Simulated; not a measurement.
C₂H₄NO, charge -1, singlet, at a GFN2-xTB geometry (a state made from the parent by changing its charge) (a gas-phase anion, which may not be bound at this level); CAM-B3LYP/cc-pVDZ.

The program was given this input:
Input:
```yaml
crystal:
  periodic: [false, false, false]
  atoms:
    - {symbol: C, position_ang: [-1.44487936, -0.18709527, -0.02399125]}
    - {symbol: N, position_ang: [-0.22781840, -0.42226441, -0.76011972]}
    - {symbol: C, position_ang: [0.86541682, 0.00123629, -0.19983620]}
    - {symbol: O, position_ang: [1.08476800, 0.58714188, 0.87877239]}
    - {symbol: H, position_ang: [-2.13293405, 0.43677800, -0.61660762]}
    - {symbol: H, position_ang: [-1.95868284, -1.14153000, 0.17227513]}
    - {symbol: H, position_ang: [-1.26945368, 0.31497233, 0.93996707]}
    - {symbol: H, position_ang: [1.75443052, -0.23635047, -0.86201101]}
basis:
  gaussian:
    orbitals: cc-pVDZ
hamiltonian:
  xc: cam_b3lyp
total_charge: -1
accuracy: high
```

Problem. What does the program print? Leave out banner, timings and long lists.

Solution. 
```
Functional definition: CAM-B3LYP
1799 factors; integrals over basis functions are off by at most 3.0e-9 eV
347 factors; integrals over basis functions are off by at most 2.2e-9 eV
mean field evaluation 1: about -5671.9709 eV, gradient 3.0e1 eV
mean field evaluation 2: about -5671.7826 eV, gradient 3.3e1 eV
mean field evaluation 4: about -5673.6928 eV, gradient 2.0e0 eV
mean field evaluation 8: about -5673.6991 eV, gradient 1.2e-1 eV
mean field evaluation 16: about -5673.6991 eV, gradient 2.6e-5 eV
mean field -5673.69913593 eV, -208.5045974742 hartree, gradient 2.0e-8 eV, S^2 0.000000; 0 other end points of the search recorded, 0 dependent functions left out
reference -5673.69915291 eV, -208.5045980979 hartree; 16, 16 occupied and 60, 60 virtual orbitals, 1799 factors
Total energy: -5673.69915291 eV, -208.5045980979 hartree
```
